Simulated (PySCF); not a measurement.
H6BeOSi2, singlet, at a GFN2-xTB geometry (such geometries of metal compounds can be far from the true shape); CASSCF(10,8)/STO-3G (PySCF).

This input is right and runs as meant.

The PySCF input:
```python
from pyscf import gto, scf, mcscf
import numpy

mol = gto.M(
    atom='''
Be   -0.302125    0.246864    0.380730
Si   -1.498279    1.224234    1.888093
H    -1.929959    0.419898    3.042759
H    -2.788257    1.796175    1.469290
H    -0.909604    2.382380    2.579985
O     0.475549   -0.388568   -0.599275
Si    1.371845   -1.120926   -1.728764
H     0.448857   -1.921501   -2.533267
H     2.345285   -1.945484   -1.012823
H     2.007859   -0.056697   -2.505268
''',
    basis='sto-3g',
    charge=0,
    spin=0,
    verbose=3,
)

mf = scf.RHF(mol)
mf.kernel()
mc = mcscf.CASSCF(mf, 8, 10)
mc.fix_spin_(ss=0.0)
mc.kernel()
occ = numpy.linalg.eigvalsh(mc.fcisolver.make_rdm1(mc.ci, mc.ncas, mc.nelecas))[::-1]
ss = mc.fcisolver.spin_square(mc.ci, mc.ncas, mc.nelecas)[0]
print('natural occupations', occ.round(4), ' <S^2>', round(ss, 4))
```

It converges to -663.16738 Eh.

Edit:
```diff
 mc.fix_spin_(ss=0.0)
+mc.max_cycle_macro = 1
 mc.kernel()
```

Q: What happens when this is run?

A: max_cycle_macro is too small. The run doesn't converge: `natural occupations [1.9997 1.9997 1.9829 1.9741 1.9741 0.029  0.029  0.0116]  <S^2> 0.0`.

Edit:
```diff
 mf.kernel()
-mc = mcscf.CASSCF(mf, 8, 10)
+mc = mcscf.CASSCF(mf, 8, 11)
 mc.fix_spin_(ss=0.0)
```

Q: What happens when this is run?

A: The active electrons leave an odd number for the core. The run stops with an error: `AssertionError`.
